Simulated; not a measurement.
Someone proposes this structure and relaxes it. ZrF4 (intended: bonds Zr1–F2, Zr1–F3, Zr1–F4, Zr1–F5), every atom displaced at random, sigma 0.30 A.

```xyz
5

Zr     0.1826    -0.2935    -0.0870
F      1.3036     0.6341    -1.7775
F      0.5985    -0.9304     1.3625
F     -1.3695    -0.9261    -0.7578
F     -0.7152     1.5160     1.2598
```
Charge 0, spin multiplicity 3.

Describe the outcome of relaxing it with B3LYP (VWN5)/def2-TZVP with def2 ECPs, unrestricted as run.

After 16 energy evaluations the energy has fallen by 79.9 kcal/mol and the intended bonds are there. The end point (C2v): minimum.

Final geometry:
```xyz
5

Zr    -0.0242    -0.0858    -0.3502
F      1.3004     0.4844    -1.6020
F      0.6178    -0.4352     1.6472
F     -1.4742    -1.1368    -1.0132
F     -0.4198     1.1735     1.3181
```

At the end point <S²> = 2.01. Spin–orbit coupling is left out, which matters for heavy atoms. The multiplicity was held at 3; other spin states were not computed. This triplet is an excited state: the ground state of d⁰ ZrF4 is a tetrahedral closed-shell singlet. In the triplet minimum F3 and F5 have drawn close to each other, and their bonds to Zr are longer than the other two. Bonds are judged by distance (1.2 times the sum of covalent radii, 1.32 for bridging hydrogen, 1.5 where pieces are held stiffly; atoms across a flat four-ring of two O, N, S or halogen bridges, and doubly bridged s-block atoms, are not joined).
